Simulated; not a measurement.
These are frozen-core SC-NEVPT2@CASSCF(2e,2o)/cc-pVTZ // B3LYP-D3(BJ)/def2-TZVP values and carry that method's errors.

Input:
```yaml
crystal:
  periodic: [false, false, false]
  atoms:
    - { symbol: O, position_ang: [-1.607162, -0.462666, -0.227117] }
    - { symbol: Ge, position_ang: [-0.21566, -0.030743, 0.852299] }
    - { symbol: S, position_ang: [1.718929, 0.705095, -0.067427] }
    - { symbol: H, position_ang: [-2.218796, 0.278167, -0.323653] }
    - { symbol: H, position_ang: [2.322691, -0.489854, -0.234103] }
basis:
  gaussian: { orbitals: cc-pVTZ }
correlation:
  method: sc_nevpt2
  active_space: { window: { electrons: 2, orbitals: 2 } }
magnetization:
  spin_polarized: false
  initial_magnetization: 2
```

Output:

```
Functional definition: HF
820 factors; integrals over basis functions are off by at most 9.1e-4 eV
mean field evaluation 1: about -69358.5279 eV, gradient 3.5e1 eV
mean field evaluation 2: about -69358.5372 eV, gradient 3.5e1 eV
mean field evaluation 4: about -69361.4944 eV, gradient 3.9e0 eV
mean field evaluation 8: about -69361.6645 eV, gradient 3.4e-1 eV
mean field evaluation 16: about -69359.7438 eV, gradient 4.7e0 eV
mean field -69361.66626999 eV, -2548.9942203963 hartree, gradient 3.0e-6 eV, S^2 2.000000; 3 other end points of the search recorded, 0 dependent functions left out
reference -69361.66626999 eV, -2548.9942203963 hartree; 30, 28 occupied and 105, 107 virtual orbitals, 820 factors
state -69361.66626999 eV, -2548.9942203963 hartree
state -69361.66626999 eV, -2548.9942203963 hartree; corrected -69377.19970013 eV, -2549.5650634249 hartree
Total energy: -69377.19970013 eV, -2549.5650634249 hartree
```
